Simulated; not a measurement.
Values are calculated unless marked as measured or tabulated.
Species: Og19+. Configuration: [Rn] 5f(5/2: 6, 7/2: 7) (not the ground configuration). Code: a radial shooting solver on a logarithmic mesh with Libxc functionals. Model: Dirac Kohn-Sham, relativistic LDA (MacDonald-Vosko exchange, VWN5 correlation), spin-unpolarised, spherical densities, finite nucleus; Fermi nuclear charge, rms radius 6.14 fm (estimated from 0.836 A^(1/3) + 0.57 fm).

X-ray form factor f0, the Fourier transform of the density (f0(0) = 99):

sin(theta)/lambda (1/angstrom)  f0 (electrons)
0.05                                    98.644
0.1                                     97.591
0.15                                    95.889
0.2                                     93.613
0.25                                    90.859
0.3                                     87.733
0.4                                     80.811
0.5                                     73.665
0.6                                     66.900
0.8                                     55.635
1                                       47.456
1.25                                    40.247
1.5                                     34.970
2                                       27.123

The calculation behind this needed 0.2 s on one thread (processor not recorded).
